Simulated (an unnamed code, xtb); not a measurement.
System: SiCl (charge 0, doublet). SMILES: Cl[Si]

Atoms: Si1, Cl2. Bonds: Si1-Cl2.

Optimised bond lengths (Å) and angles (degrees) at several levels: GFN-FF with xtb; GFN2-xTB with xtb; HF/def2-TZVP with the unnamed code; SVWN5/def2-TZVP with the unnamed code; PBE/def2-TZVP with the unnamed code; PBE0/def2-TZVP with the unnamed code; MP2/def2-TZVP with the unnamed code.

```tsv
coordinate	GFN-FF	GFN2-xTB	HF/def2-TZVP	SVWN5/def2-TZVP	PBE/def2-TZVP	PBE0/def2-TZVP	MP2/def2-TZVP
Si1-Cl2	…	2.121	2.077	2.059	2.084	2.067	2.069
```

Question: Complete the blanks.

Answer: 
- Si1-Cl2, GFN-FF: 2.065
